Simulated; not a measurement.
All-electron atom: Po+ in [Xe] 4f14 5d10 6s1.75 6p3 7p0.25 (fractional occupations, a model configuration). Method: Dirac Kohn-Sham, LDA (Slater exchange, Perdew-Wang correlation), spin-unpolarised, spherical densities, finite nucleus; open shells are shared between the two j in proportion to 2j + 1; Fermi nuclear charge, rms radius 5.5628 fm; computed with a radial shooting solver on a logarithmic mesh with Libxc functionals.

Unscreened Slater integrals over Kohn-Sham orbitals (hartree). Large and small components are both included. Empty in this configuration: 7s1/2.

F0(7p3/2,7p3/2): 0.12619
F2(7p3/2,7p3/2): 0.069297
F0(7p3/2,7p1/2): 0.13140
G2(7p3/2,7p1/2): 0.069757
F0(7p3/2,6p3/2): 0.15885
F2(7p3/2,6p3/2): 0.039321
G0(7p3/2,6p3/2): 0.0080803
G2(7p3/2,6p3/2): 0.011064
F0(7p3/2,6p1/2): 0.16079
G2(7p3/2,6p1/2): 0.011667
F0(7p3/2,7s1/2): 0.14231
G1(7p3/2,7s1/2): 0.071579
F0(7p1/2,7p1/2): 0.13773
F0(7p1/2,6p3/2): 0.17187
G2(7p1/2,6p3/2): 0.012396
F0(7p1/2,6p1/2): 0.17408
G0(7p1/2,6p1/2): 0.0084163
F0(7p1/2,7s1/2): 0.15144
G1(7p1/2,7s1/2): 0.092094
F0(6p3/2,6p3/2): 0.33852
F2(6p3/2,6p3/2): 0.18353
F0(6p3/2,6p1/2): 0.35726
G2(6p3/2,6p1/2): 0.18687
F0(6p3/2,7s1/2): 0.20985
G1(6p3/2,7s1/2): 0.029314
F0(6p1/2,6p1/2): 0.38079
F0(6p1/2,7s1/2): 0.21332
G1(6p1/2,7s1/2): 0.019308
F0(7s1/2,7s1/2): 0.17311

Run time: the calculation behind this took 0.23 s of wall time on one thread (processor not recorded).
